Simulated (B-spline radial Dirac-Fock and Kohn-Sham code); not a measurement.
# Core and valence levels of Ac⁵⁶⁺

System: the Ac⁵⁶⁺ ion, configuration [Ar] 3d10 4s2 4p3; nuclear rms radius 5.6697 fm (A = 227).

The run's input, task.json:

```json
{"items": [{
  "Z": 89,
  "q": 56,
  "cfg": [[1, 0, 2], [2, 0, 2], [2, 1, 6], [3, 0, 2], [3, 1, 6], [3, 2, 10], [4, 0, 2], [4, 1, 3]],
  "A": 227,
  "rrms": 5.6697,
  "do": ["binding"]
}]}
```

Run with: `python xray_run.py task.json out`

Method: Dirac-Fock (average of configuration) total-energy differences with a finite nucleus, the Breit interaction including its frequency dependence, and self-energy and vacuum-polarisation corrections. Computed with a radial atomic solver. No correlation. Energies are counted from the vacuum level. Subshells whose hole state is unreliable or did not converge are left out.

All terms are in eV, carry their sign (relaxation lowers the binding energy) and add up to the binding energy; ⟨r⟩ is the mean radius of the orbital in the initial state.

```
subshell  −ε (Koopmans)  relaxation    Gaunt  retardation  self-energy  vacuum polarisation  binding energy  ⟨r⟩ (bohr)
      1s       110735.4      -60.92  -474.26        45.44      -298.87                71.18        110018.0       0.014
      2s        23185.0      -23.00   -58.04         4.56       -47.94                10.93         23071.5       0.059
   2p3/2        19165.0      -23.18   -62.72        14.45        -4.36                -0.34         19088.8       0.058
      3s         8089.7       -4.61   -12.92         1.13       -11.67                 2.63          8064.3       0.152
   3p3/2         6971.7       -4.34   -13.47         3.23        -1.23                -0.11          6955.8       0.159
   3d3/2         6458.6       -6.03    -9.92         1.03         0.72                -0.12          6444.3       0.137
   3d5/2         6296.4       -5.50    -7.24         1.12         0.30                -0.11          6285.0       0.142
      4s         3891.5       -0.52    -4.47         0.49        -3.90                 0.88          3883.9       0.303
      4p         3572.9       -0.51    -5.35         1.05        -0.41                 0.01          3567.6       0.321
```

For the deepest level, K (1s), the Breit terms make up -0.390 % of the binding energy, QED -0.207 % and orbital relaxation -0.055 %.

Spin-orbit splittings: 3d 159.4 eV.

Going to the tabulated ground configuration of the next ion removes an electron from N2,3 (4p), computed at 3567.6 eV. NIST lists 3479 ± 5 eV as the ionisation energy of this species (theoretical), -88.65 eV from the computed value. Where a p, d or f shell is open in either ion the computed value averages over both j values and all terms, while the table refers to the lowest levels; that difference holds spin-orbit splitting (largest in heavy or highly charged ions), term energies where several electrons share open shells, and correlation, and it can reach 10 % or more.
